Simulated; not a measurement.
Reactions of C2H6AlNS (`N=CS[CH2][AlH2]`).

Computed with an electronic-structure code on PBE0-D4/def2-TZVP structures; ΔE is electronic, products minus reactants. CBS: MP2 limit from def2 TZ/QZ plus the TZ coupled-cluster correction, frozen cores. This one scheme is used for every species. Double bonds are as drawn, so ΔE can hold a change between cis and trans. DFT in def2-TZVPP. Each species was taken in one conformer, which may not be the lowest. Close contacts that the SMILES don't draw, and that count in the energies: Al···S 2.51 Å in `N=CS[CH2][AlH2]`.

```tsv
reaction	CCSD(T)/CBS(def2) (kcal/mol)
`N=CS[CH2][AlH2]` + `C/C=C/N` → `C/C=C\[NH][AlH2]` + `CSC=N`	?
`N=CS[CH2][AlH2]` + CH₃NH₂ → `C[NH][AlH2]` + `CSC=N`	-22.8
`N=CS[CH2][AlH2]` + `NCN` → `NC[NH][AlH2]` + `CSC=N`	-23.1
`N=CS[CH2][AlH2]` + `BC` → `CB[CH2][AlH2]` + `N=CS`	-17.2
`N=CS[CH2][AlH2]` + `CBCO` → `CB[CH2][AlH2]` + `N=CSCO`	-10.3
`N=CS[CH2][AlH2]` + `O[SiH](O)O` → `O[SiH](O)[O][AlH2]` + `CSC=N`	-38.2
`N=CS[CH2][AlH2]` + `OCS` → `[AlH2][CH2]OCS` + `N=CS`	14.0
`N=CS[CH2][AlH2]` + `CCCS` → `CCC[S][AlH2]` + `CSC=N`	?
```

Question: Fill in the missing values. (An estimate is asked.)

Answer: Computed: `N=CS[CH2][AlH2]` + `C/C=C/N` → `C/C=C\[NH][AlH2]` + `CSC=N`: -24.6 kcal/mol; `N=CS[CH2][AlH2]` + `CCCS` → `CCC[S][AlH2]` + `CSC=N`: -27.2 kcal/mol.

Largest T1 diagnostic: 0.014, for `N=CS[CH2][AlH2]`.

Wall-clock times of runs on species here (6 to 14 atoms): PBE0-D4/def2-TZVPP single point (19 runs), 1.1 to 4.9 s each; CCSD(T)/def2-TZVPP single point (19 runs), 7 s to 15 min each. They ran on 2 to 4 threads of various AMD EPYC, Arm Neoverse and Intel Xeon processors (where recorded). Some hosts were shared, and the program was a development build.
